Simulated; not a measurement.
Isolated molecules relaxed with PBE0-D4/def2-TZVP; ΔE leaves out vibrations. CBS: MP2 limit from def2 TZ/QZ plus the TZ coupled-cluster correction, frozen cores. DFT in def2-TZVPP. B3LYP here is the variant with VWN-RPA as its local correlation; programs differ in this. def2 core potentials past Kr. For Sn outer-core shells are correlated without core-valence functions, which leaves a few kJ/mol of doubt a bond. Each species was taken in one conformer, which may not be the lowest.

Consider the redistribution: `[BH2][SnH2][SiH2][SiH3]` + `COB[SiH3]` → `COB[SiH2][SiH3]` + `[BH2][SnH2][SiH3]`.

| level | ΔE (kJ/mol) | difference from CCSD(T)/CBS |
| --- | --- | --- |
| PBE-D4 | 0.8 | -2.3 |
| r2SCAN-D4 | 0.2 | -2.9 |
| PBE0-D4 | 1.2 | -1.9 |
| B3LYP-D4 | 1.7 | -1.4 |
| ωB97X-V | 1.3 | -1.8 |
| ωB97M-V | 1.2 | -1.9 |
| B2PLYP | 0.6 | -2.5 |
| PBE | -0.7 | -3.8 |
| r2SCAN | -0.2 | -3.3 |
| PBE0 | -0.3 | -3.4 |
| B3LYP | -0.9 | -4.0 |
| HF/def2-TZVPP | 0.2 | -2.9 |
| MP2/def2-TZVPP | 3.1 | 0.0 |
| SCS-MP2/def2-TZVPP | 2.6 | -0.5 |
| CCSD/def2-TZVPP | 1.8 | -1.3 |
| CCSD(T)/def2-TZVPP | 2.1 | -1.0 |
| HF/def2-QZVPP | 0.3 | -2.8 |
| MP2/def2-QZVPP | 3.7 | 0.6 |
| SCS-MP2/def2-QZVPP | 3.2 | 0.1 |
| HF/CBS(def2) | 0.3 | -2.8 |
| MP2/CBS(def2) | 4.0 | 0.9 |
| CCSD/CBS(def2) | 2.8 | -0.3 |
| CCSD(T)/CBS | 3.1 | 0 |

Largest T1 diagnostic among the species: 0.015.

CCSD(T)/CBS has its own doubt, a few kJ/mol and more with outer-core shells, so smaller differences from it don't rank the levels.

Wall-clock times of runs on species here (10 to 14 atoms): PBE-D4/def2-TZVPP single point (4 runs), 2.5 to 3 s each; B3LYP-D4/def2-TZVPP single point (4 runs), 4.3 to 7.5 s each; PBE0-D4/def2-TZVP relaxation (4 runs), 17 to 29 s each; CCSD(T)/def2-TZVPP single point (4 runs), 2 to 16 min each. They ran on 2 to 4 threads of Arm Neoverse V2 or Intel Xeon Platinum 8488C (where recorded). Some hosts were shared, and the program was a development build.
